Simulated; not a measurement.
Relaxations of different proposals for one formula. SnH4. Multiplicity 1 throughout.

Level of theory: frozen-core CCSD(T)/def2-TZVP with def2 ECPs, restricted.

```tsv
	start	first stationary point	final structure	point group	ΔE (kcal/mol)
A	square pyramidal with the centre at the apex	minimum	same bonds, tetrahedral	Td	0.0
B	tetrahedral	minimum	same bonds, tetrahedral	Td	0.0
C	seesaw	minimum	same bonds, tetrahedral	Td	0.0
D	trigonal monopyramidal	minimum	same bonds, tetrahedral	Td	0.0
E	square planar	first-order saddle (D4h; square planar; against the end: H–Sn 1.79 against 1.70 Å; sorted bond angles differing by up to 71°)	same bonds, tetrahedral	Td	0.0
```

A symmetric start tends to keep its symmetry and may stop on a saddle point; such points were followed down their imaginary modes. ΔE is the electronic energy of the final structure above the lowest one found. Bonds are judged by distance (1.2 times the sum of covalent radii, 1.32 for bridging hydrogen, 1.5 where pieces are held stiffly; atoms across a flat four-ring of two O, N, S or halogen bridges, and doubly bridged s-block atoms, are not joined). A few starts can't show that the lowest structure is among them.
Frozen orbitals beyond the core potentials: 4.
